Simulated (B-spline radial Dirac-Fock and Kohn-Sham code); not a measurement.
In the model described below, an N2 (4p1/2) vacancy in Cf⁷⁺, [Rn] 5f5, lives for 0.076 fs, which corresponds to a natural width of 8.64 eV. Out of 1000 such holes, about 1.6 decay by emitting a photon, 929 by a Coster-Kronig transition that moves the hole within the N shell, and the rest by ordinary Auger emission. The strongest X-ray line is N2-N4 at 634.4 eV, with 75 % of the radiative rate. The strongest electron group is N2-N4O1 near 60 eV, with 9 % of the non-radiative rate. The Coster-Kronig yields by final subshell (the deeper hole where both stay in the shell) are N3 0.103, N4 0.409, N5 0.137, N6 0.141, N7 0.139. Independent-particle models tend to overestimate Coster-Kronig rates.

Level of theory: independent-particle rates on relativistic LDA orbitals of the hole state (multipoles up to L = 3, Coulomb Auger matrix elements, transition energies from Dirac-Fock); a radial B-spline solver.

Values without a named source are computed, but for edge energies of neutral atoms, which are taken from tables.
